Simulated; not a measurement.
Born–Oppenheimer molecular dynamics of BClF₂H₂S (7 atoms, charge 0, multiplicity 1). It starts at the highest image of a converged band. Of that band: Neighbouring images differ by up to 1.4 eV, so the band resolves the path poorly. A vibrational analysis at the climbing image gives one clearly imaginary mode, 1607i cm⁻¹: a first-order saddle point.

Level of theory: RHF/def2-SVP.

```yaml
ensemble: NVE (velocity Verlet)
time_step: 0.5 fs
steps_asked: 200
starting_velocities_drawn_for: 300 K
seed: 2738
```

Frames 5 fs apart, positions in Å, forces in eV/Å.

Velocities at 40 fs (Å/ps):

```
B -3.15 -0.78 -7.49
F -4.87 17.50 22.49
F -2.15 -8.45 -4.41
Cl 3.06 -2.89 -0.59
S 2.10 -1.56 -7.84
H -6.23 -19.61 -12.65
H -2.16 8.69 22.36
```

```xyz
7
Properties=species:S:1:pos:R:3:forces:R:3 time_fs=40 energy_less_start_eV=-0.968 T=1798
B 0.090 -0.609 -0.408 -1.46 0.62 0.50
F -0.319 0.275 1.778 -0.22 -1.04 1.98
F 1.128 0.150 -0.358 1.09 -0.14 -0.40
Cl -1.413 0.197 -0.948 0.15 -0.46 -0.38
S 0.118 -2.318 0.202 0.34 -0.25 -0.21
H -1.193 -2.535 0.158 -0.08 -0.01 -0.14
H -0.387 -0.362 2.457 0.18 1.27 -1.36
7
Properties=species:S:1:pos:R:3:forces:R:3 time_fs=45 energy_less_start_eV=-1.086 T=1980
B 0.059 -0.610 -0.439 -0.50 -0.28 0.83
F -0.344 0.361 1.896 0.03 1.10 -0.63
F 1.125 0.108 -0.382 1.11 0.16 -0.29
Cl -1.398 0.181 -0.952 -0.76 0.11 -0.61
S 0.128 -2.327 0.162 -0.24 -0.22 -0.17
H -1.184 -2.621 0.080 0.39 0.14 -0.09
H -0.386 -0.270 2.515 -0.02 -1.00 0.97
7
Properties=species:S:1:pos:R:3:forces:R:3 time_fs=50 energy_less_start_eV=-1.112 T=2019
B 0.020 -0.616 -0.452 1.57 -0.56 1.01
F -0.369 0.450 2.017 -0.02 0.42 -0.21
F 1.135 0.068 -0.410 0.19 -0.08 -0.20
Cl -1.388 0.166 -0.961 -1.73 0.72 -0.83
S 0.138 -2.337 0.121 0.48 0.02 -0.02
H -1.123 -2.687 -0.023 -0.52 -0.10 -0.11
H -0.381 -0.217 2.614 0.03 -0.41 0.35
7
Properties=species:S:1:pos:R:3:forces:R:3 time_fs=55 energy_less_start_eV=-1.100 T=2002
B 0.012 -0.633 -0.443 1.69 -0.21 0.45
F -0.395 0.541 2.139 0.07 -1.55 1.24
F 1.148 0.026 -0.441 -0.07 0.00 0.00
Cl -1.390 0.156 -0.975 -1.56 0.69 -0.64
S 0.149 -2.348 0.080 -0.65 -0.72 0.03
H -1.124 -2.758 -0.143 0.57 0.28 0.12
H -0.362 -0.187 2.723 -0.04 1.51 -1.21
7
Properties=species:S:1:pos:R:3:forces:R:3 time_fs=60 energy_less_start_eV=-1.131 T=2050
B 0.037 -0.654 -0.425 -0.12 0.30 -0.57
F -0.421 0.628 2.265 -0.08 0.87 -0.71
F 1.162 -0.014 -0.471 0.57 0.54 0.21
Cl -1.401 0.150 -0.993 -0.45 0.13 -0.08
S 0.157 -2.364 0.039 0.61 -0.86 0.51
H -1.054 -2.783 -0.247 -0.65 -0.03 -0.07
H -0.341 -0.089 2.780 0.11 -0.94 0.71
7
Properties=species:S:1:pos:R:3:forces:R:3 time_fs=65 energy_less_start_eV=-1.078 T=1967
B 0.062 -0.670 -0.419 -1.25 0.44 -1.17
F -0.446 0.715 2.389 -0.07 0.54 -0.49
F 1.182 -0.048 -0.499 0.89 0.91 0.30
Cl -1.416 0.146 -1.012 0.43 -0.27 0.35
S 0.168 -2.387 0.002 -0.46 -1.28 0.31
H -1.069 -2.794 -0.352 0.35 0.28 0.25
H -0.317 -0.023 2.872 0.11 -0.62 0.45
7
Properties=species:S:1:pos:R:3:forces:R:3 time_fs=70 energy_less_start_eV=-1.036 T=1904
B 0.062 -0.677 -0.438 -0.38 0.30 -1.17
F -0.471 0.803 2.511 0.43 -1.74 0.90
F 1.212 -0.071 -0.523 -0.07 0.63 0.33
Cl -1.428 0.139 -1.028 0.78 -0.35 0.48
S 0.177 -2.418 -0.033 -0.10 -0.38 0.28
H -1.048 -2.758 -0.410 -0.27 -0.10 0.12
H -0.286 0.021 2.985 -0.39 1.66 -0.95
7
Properties=species:S:1:pos:R:3:forces:R:3 time_fs=75 energy_less_start_eV=-1.035 T=1900
B 0.055 -0.678 -0.483 0.93 -0.25 -0.72
F -0.495 0.885 2.634 -0.20 0.68 -0.54
F 1.241 -0.087 -0.543 -1.15 0.29 0.24
Cl -1.435 0.131 -1.042 0.79 -0.25 0.41
S 0.184 -2.453 -0.067 -0.60 0.50 -0.09
H -1.067 -2.739 -0.433 0.01 -0.21 0.21
H -0.273 0.140 3.065 0.23 -0.75 0.48
7
Properties=species:S:1:pos:R:3:forces:R:3 time_fs=80 energy_less_start_eV=-1.021 T=1880
B 0.066 -0.684 -0.543 0.98 -0.85 -0.16
F -0.519 0.968 2.755 -0.30 0.82 -0.59
F 1.256 -0.098 -0.561 -1.27 0.24 0.04
Cl -1.436 0.120 -1.052 0.82 -0.18 0.29
S 0.187 -2.483 -0.100 -0.82 0.98 -0.34
H -1.089 -2.768 -0.410 0.27 -0.12 0.22
H -0.254 0.232 3.172 0.33 -0.88 0.54
7
Properties=species:S:1:pos:R:3:forces:R:3 time_fs=85 energy_less_start_eV=-1.017 T=1875
B 0.097 -0.709 -0.607 -0.26 -1.02 0.24
F -0.544 1.052 2.874 0.70 -1.65 0.83
F 1.256 -0.106 -0.577 -0.57 0.36 -0.15
Cl -1.432 0.108 -1.061 1.02 -0.29 0.20
S 0.185 -2.507 -0.136 0.20 1.06 -0.22
H -1.078 -2.830 -0.342 -0.42 -0.05 -0.03
H -0.218 0.293 3.305 -0.68 1.60 -0.88
7
Properties=species:S:1:pos:R:3:forces:R:3 time_fs=90 energy_less_start_eV=-1.034 T=1899
B 0.122 -0.755 -0.666 -1.15 -0.35 0.48
F -0.566 1.132 2.994 -0.22 0.41 -0.31
F 1.249 -0.110 -0.596 -0.14 0.18 -0.28
Cl -1.421 0.095 -1.068 1.12 -0.45 0.10
S 0.183 -2.523 -0.173 -0.38 0.23 -0.22
H -1.116 -2.891 -0.276 0.54 0.43 -0.06
H -0.210 0.423 3.405 0.23 -0.44 0.28
7
Properties=species:S:1:pos:R:3:forces:R:3 time_fs=95 energy_less_start_eV=-1.009 T=1861
B 0.125 -0.807 -0.714 -0.65 0.97 0.68
F -0.589 1.212 3.113 -0.64 1.06 -0.69
F 1.239 -0.112 -0.618 -0.50 -0.43 -0.42
Cl -1.403 0.078 -1.075 0.87 -0.51 -0.03
S 0.180 -2.538 -0.213 0.96 -0.11 -0.02
H -1.089 -2.872 -0.226 -0.68 0.11 -0.18
H -0.195 0.535 3.519 0.65 -1.08 0.66
```

Of the whole run (100 fs, mean temperature of the second half 1926 K): The conserved energy stayed within 0.12 meV per atom of its start (net change 0.083 meV per atom), so the integration is sound. The kinetic energy rose, since the run started high on the potential surface and went downhill. It ends in pieces (BClFHS + FH), so much of that is their flight and rotation, not heat. A run of 0.1 ps of so small a system gives no equilibrium averages. The orbitals stay closed-shell, which can raise the energy where a bond breaks towards radicals; this wasn't checked here.

Time of the run: 5.1 min on 1 thread of Arm Neoverse V1, with other jobs on the host, peak memory 0.16 GiB.
